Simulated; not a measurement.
Results of a calculation; reference values are marked as such.
Neutral hassium, 108 electrons, occupied as [Rn] 5f14 6d6 7s2. Code: a radial shooting solver on a logarithmic mesh with Libxc functionals. Model: non-relativistic Kohn-Sham, LDA (Slater exchange, Perdew-Wang correlation), spin-unpolarised, spherical densities, point nucleus; relativity is left out, which matters for an element this heavy.

Normalised radial functions P(r) = r R(r), r in bohr:

```
   r/bohr * 5p, o 5f, + 6d (the largest magnitude, 1.57, reaches the edge; | marks zero, & curves that meet)
0.0004656                             &
0.0006412                             &
 0.000883                             &
 0.001226                             &
 0.001688                             &
 0.002325                             &
 0.003201                             &*
 0.004444                             &*
  0.00612                             & *
 0.008428                             &  *
  0.01161                             &   *
  0.01598                             &     *
  0.02219                             o+      *
  0.03056                             o+      *
  0.04208                             |o+   *
  0.05795                            *| o+
  0.08044                    *        |  + o
   0.1108                  *          | +     o
   0.1526                           + *           o
   0.2101                         +   |          o   *
   0.2893                           + |  o       *
   0.4016                 * o         |   +
   0.5531  *     o                    |     +
   0.7617        o*                   +
    1.049               o    + *      |
    1.456               +       o    *|
    2.005                 +         o *
    2.762                     +       &
    3.803                         +   &
    5.237                            +&
     7.27                             &
    10.01                             &
```

5p: eigenvalue -355.89 eV, 3 radial nodes at r = 0.0553, 0.151, 0.343 bohr, <r> = 0.603 bohr, 90 % of the charge inside 0.852 bohr. 5f: eigenvalue -60.605 eV, 1 radial node at r = 0.316 bohr, <r> = 0.763 bohr, 90 % of the charge inside 1.16 bohr. 6d: eigenvalue -8.514 eV, 3 radial nodes at r = 0.129, 0.325, 0.771 bohr, <r> = 1.95 bohr, 90 % of the charge inside 2.98 bohr.

Timing: the calculation behind this took 0.13 s (wall time) on one thread (processor not recorded).
